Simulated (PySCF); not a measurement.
ISn (SMILES [Sn][I]), doublet, geometry from GFN2-xTB (such geometries of metal compounds can be far from the true shape) (the spin is typed, not shown lowest) (core potentials on I, Sn); TPSS/def2-SVP run with PySCF.

A correct input:

PySCF was given this input:
```python
from pyscf import gto, scf, dft

mol = gto.M(
    atom='''
Sn   -0.00000000   -0.00000000   -1.39442545
I     0.00000000    0.00000000    1.31549570
''',
    basis='def2-svp',
    ecp={'I': 'def2-svp', 'Sn': 'def2-svp'},
    spin=1,
    verbose=4,
)

mf = dft.UKS(mol)
mf.xc = 'tpss'
mf.kernel()
```

It converges to -511.83089 Eh.

Edit:
```diff
-I     0.00000000    0.00000000    1.31549570
+I     0.00000000    0.00000000   -0.98793728
 ''',
```

Q: What happens when this is run?

A: Atom 2 was placed far too close to atom 1. The run ends without an error, but with the wrong result: -246.77835 Eh against -511.83089 Eh for the correct input (265.05 Eh). Signs: nuclear repulsion 716.00 Eh in place of 107.40 Eh; electrons on the grid 47.003 in place of 47.000.

Edit:
```diff
     basis='def2-svp',
-    ecp={'I': 'def2-svp', 'Sn': 'def2-svp'},
     spin=1,
```

Q: What does the program do after this edit?

A: The core potential that belongs to the basis was left out. The run ends without an error, but with the wrong result: -3639.75610 Eh against -511.83089 Eh for the correct input (-3127.93 Eh). Signs: nuclear repulsion 517.48 Eh in place of 107.40 Eh; electrons (alpha, beta) 52, 51 in place of 24, 23; electrons on the grid 103.000 in place of 47.000.

Edit:
```diff
 mf.xc = 'tpss'
+mf.disp = 'd3-bj'
 mf.kernel()
```

Q: Predict the outcome of the edited job.

A: The dispersion key is misspelt. The program stops before any SCF cycle: `ValueError: Unknown dispersion version d3-bj.`.

Edit:
```diff
 mf = dft.UKS(mol)
-mf.xc = 'tpss'
+mf.xc = 'tpsss'
 mf.kernel()
```

Q: What does the program do after this edit?

A: The functional is misspelt as tpsss. The program stops before any SCF cycle: `KeyError: "LibXCFunctional: name 'TPSSS' not found."`.
